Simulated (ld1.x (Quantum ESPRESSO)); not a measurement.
F (Z = 9) RRKJ: all-electron and pseudo phase curves

```json
{
 "Element": "F",
 "Generator": "ld1.x (Quantum ESPRESSO) 7.5",
 "Type": "norm-conserving RRKJ (Kleinman–Bylander form)",
 "Functional": "PBEsol",
 "Relativity": "scalar-relativistic",
 "Frozen core": "[He]",
 "Valence charge": "7",
 "Reference configuration": "2s2 2p5",
 "Partial waves": "2s (bound): rc 0.55 bohr; 3d channel at 0.15 Ry: rc 2.00 bohr; 2p (bound): rc 1.90 bohr",
 "Local potential": "the p channel",
 "Core correction": "Bessel-smoothed model core inside 0.55 bohr"
}
```

The phase is arctan(r·u′/u) with u = r·R(r), unwrapped; energies in Ry, scanned from -4 to 5 Ry. A pole is an energy at which the radial function vanishes at the test radius. The pseudo phase is shifted by a multiple of π to meet the all-electron one at the reference energy, and phase errors are pseudo minus all-electron; the curves can meet again beyond the range given. Levels narrower than the energy grid can be missing from the lists of poles.

| channel | radius (bohr) | reference energy (Ry) | poles, all-electron | poles, pseudo | unbroken range about the reference energy with phases within 0.05 rad | phase error 1 Ry above the reference energy (rad) |
| --- | --- | --- | --- | --- | --- | --- |
| s | 2.19 | -2.18 | -2.00 | -2.00 | below 0.2 | +0.011 |
| p | 2.19 | -0.81 | -0.54 | -0.53 | below 0.6 | +0.028 |
| d | 2.19 | 0.15 | 4.72 | 4.44 | the whole range | -0.001 |

Phases in the s channel:

```tsv
E (Ry)	all-electron	pseudo
-4.00	1.310	1.313
-3.76	1.295	1.299
-3.52	1.277	1.281
-3.28	1.252	1.257
-3.04	1.215	1.221
-2.80	1.148	1.156
-2.56	0.973	0.985
-2.32	-0.202	-0.187
-2.08	-1.481	-1.480
-1.84	-1.669	-1.665
-1.60	-1.744	-1.737
-1.36	-1.791	-1.781
-1.12	-1.827	-1.815
-0.88	-1.861	-1.845
-0.64	-1.894	-1.875
-0.40	-1.931	-1.906
-0.16	-1.973	-1.941
0.08	-2.023	-1.981
0.32	-2.087	-2.030
0.56	-2.169	-2.090
0.80	-2.282	-2.168
1.04	-2.441	-2.272
1.28	-2.671	-2.417
1.52	-2.990	-2.622
1.76	-3.369	-2.908
2.00	-3.716	-3.260
2.24	-3.977	-3.610
2.48	-4.158	-3.890
2.72	-4.284	-4.091
2.96	-4.374	-4.232
3.20	-4.442	-4.334
3.44	-4.494	-4.410
3.68	-4.536	-4.469
3.92	-4.571	-4.515
4.16	-4.599	-4.554
4.40	-4.624	-4.586
4.64	-4.646	-4.614
4.88	-4.665	-4.638
```

Cost: the calculation behind this took 0.89 s (wall time) on one thread (processor not recorded).
